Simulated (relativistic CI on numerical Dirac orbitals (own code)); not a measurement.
Method of calculation: Dirac-Coulomb-Breit CI, orbitals from a KLI potential per configuration, model QED (radiative potential, 1s self-energy scaled to tabulated hydrogen-like ionisation energies), unscaled Slater integrals (own radial code, finite nucleus).

CI space (outside the closed core [Kr] 4d10): 4f¹⁴5s²5p⁶5d⁹, 4f¹⁴5s²5p⁶5d⁸5f, 4f¹⁴5s²5p⁵5d¹⁰, 4f¹⁴5s²5p⁶5d⁸6s, 4f¹⁴5s²5p⁶5d⁸5g, 4f¹⁴5s²5p⁵5d⁹5f, 4f¹⁴5s5p⁶5d¹⁰, 4f¹⁴5s²5p⁶5d⁸6p, 4f¹⁴5s²5p⁶5d⁷5f6s, 4f¹⁴5s²5p⁵5d⁹5g, 4f¹⁴5s5p⁶5d⁹5f, 4f¹⁴5s²5p⁶5d⁷6s6p, 4f¹⁴5s²5p⁶5d⁸6d, 4f¹⁴5s²5p⁶5d⁷5f5g, 4f¹⁴5s²5p⁵5d⁹6s, 4f¹⁴5s²5p⁶5d⁸6f, 4f¹⁴5s²5p⁶5d⁸7s, 4f¹⁴5s²5p⁶5d⁸7p, 4f¹³5s²5p⁶5d¹⁰, 4f¹⁴5p⁶5d¹⁰5f, 4f¹⁴5p⁶5d¹⁰6p, 4f¹⁴5s²5p⁶5d⁷6s², 4f¹⁴5s²5p⁶5d⁶5f6s², 4f¹⁴5s²5p⁶5d⁶5g6s², 4f¹⁴5s²5p⁵5d⁷5f6s², 4f¹⁴5p⁶5d¹⁰6s, 4f¹⁴5p⁵5d¹⁰5f6s. Double excitations out of closed p, d and f shells are left out; levels of such configurations are missing from the list, as are those of other unlisted configurations, and high levels can miss mixing partners.

At this charge energies of transitions that change n are usually good to better than 1 %, and those within a shell (Δn = 0) to a few per cent.

Outline of the computed level scheme of Hs XXXII. Lowest level of each configuration: 4f¹⁴5s²5p⁶5d⁹ ²D5/2 at 0.000 eV; 4f¹⁴5s²5p⁵5d¹⁰ ²P°3/2 at 178.690 eV; 4f¹⁴5s²5p⁶5d⁸5f ⁴D°5/2 at 179.691 eV; 4f¹⁴5s²5p⁶5d⁸6s ⁴F9/2 at 209.517 eV.

Some strong electric-dipole decays among the lowest 45 levels: 4f¹⁴5s²5p⁶5d⁸5f ⁴F°5/2 → 4f¹⁴5s²5p⁶5d⁹ ²D5/2 (3.7e+11 s⁻¹); 4f¹⁴5s²5p⁶5d⁸5f ⁴G°7/2 → 4f¹⁴5s²5p⁶5d⁹ ²D5/2 (3.3e+11 s⁻¹); 4f¹⁴5s²5p⁶5d⁸5f ⁴S°3/2 → 4f¹⁴5s²5p⁶5d⁹ ²D5/2 (2.5e+11 s⁻¹); 4f¹⁴5s²5p⁵5d¹⁰ ²P°3/2 → 4f¹⁴5s²5p⁶5d⁹ ²D5/2 (1.4e+10 s⁻¹); 4f¹⁴5s²5p⁶5d⁸5f ²P°3/2 → 4f¹⁴5s²5p⁶5d⁹ ²D5/2 (1.3e+10 s⁻¹); 4f¹⁴5s²5p⁶5d⁸5f ²F°7/2 → 4f¹⁴5s²5p⁶5d⁹ ²D5/2 (8.2e+09 s⁻¹); 4f¹⁴5s²5p⁶5d⁸5f ²F°7/2 → 4f¹⁴5s²5p⁶5d⁹ ²D5/2 (6.2e+09 s⁻¹); 4f¹⁴5s²5p⁶5d⁸5f ⁴H°7/2 → 4f¹⁴5s²5p⁶5d⁹ ²D5/2 (5.8e+09 s⁻¹).

LS names give the leading component of a level, which can be under half, so a name can repeat, a term be missing and a line seem to break the LS rules.

Time and hardware: the calculation behind this took 5.9 s (wall time) on one thread of AMD EPYC 9R45 (Zen 5). The host was shared with other jobs.
